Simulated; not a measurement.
Reactions of AlCl2H (`[Cl][AlH][Cl]`).

Computed with an electronic-structure code on PBE0-D4/def2-TZVP structures; ΔE is electronic, products minus reactants. CCSD(T)/CBS adds triple-zeta CCSD(T) − MP2 to the extrapolated MP2 energy (def2 sets, frozen cores). Small cases extrapolate CCSD(T) itself. Functionals use def2-TZVPP. Open shells (•) are unrestricted, without spin–orbit coupling. Each species was taken in one conformer, which may not be the lowest. Close contacts that the SMILES don't draw, and that count in the energies: O···B 1.68 Å in `BCO`; Cl···Al 2.51 Å in `F[SiH]([AlH2])[AlH][Cl]`.

| reaction | r2SCAN-D4 (eV) | HF/CBS(def2) (eV) | CCSD(T)/CBS(def2) (eV) |
| --- | --- | --- | --- |
| `[Cl][AlH][Cl]` + `OBS` → `SB[O][AlH][Cl]` + HCl | 0.22 | 0.14 | 0.18 |
| `[Cl][AlH][Cl]` + CH₃SH → `C[S][AlH][Cl]` + HCl | 0.54 | 0.72 | 0.54 |
| `[Cl][AlH][Cl]` + `BCO` → `BC[O][AlH][Cl]` + HCl | 0.30 | -0.01 | 0.26 |
| `[Cl][AlH][Cl]` + `F[C](F)F`• → `[Cl][Al][Cl]`• + trifluoromethane | -1.03 | -0.91 | -1.12 |
| `[Cl][AlH][Cl]` + `CC(C)N` → `CC(C)[NH][AlH][Cl]` + HCl | 0.69 | 0.82 | 0.68 |
| `[Cl][AlH][Cl]` + CH₃OH → `C[O][AlH][Cl]` + HCl | 0.24 | 0.27 | 0.24 |
| `[Cl][AlH][Cl]` + `F[SiH2][AlH2]` → `F[SiH]([AlH2])[AlH][Cl]` + HCl | 1.39 | 1.97 | 1.46 |
| `[Cl][AlH][Cl]` + CH₃NH₂ → `C[NH][AlH][Cl]` + HCl | 0.68 | 0.80 | 0.67 |
| `[Cl][AlH][Cl]` + H₂ → `[AlH2][Cl]` + HCl | 1.58 | 1.40 | 1.55 |
| `[Cl][AlH][Cl]` + `N=C=O` → `O=C=[N][AlH][Cl]` + HCl | 0.22 | 0.10 | 0.18 |

Largest T1 diagnostic: 0.018, for `N=C=O`.

Extrapolated directly: `[Cl][AlH][Cl]` + H₂ → `[AlH2][Cl]` + HCl.

Wall-clock times of runs on species here (2 to 15 atoms): PBE0-D4/def2-TZVPP single point (23 runs), 0.05 to 8.5 s each on 2 to 4 threads, plus one NVIDIA H100 GPU for one of the runs; PBE0-D4/def2-TZVP vibrational analysis (21 runs), 0.15 s to 4.2 min each on 2 to 4 threads. They ran on various AMD EPYC, Arm Neoverse and Intel Xeon processors (where recorded). Some hosts and some GPUs were shared with other jobs. The program was a development build.
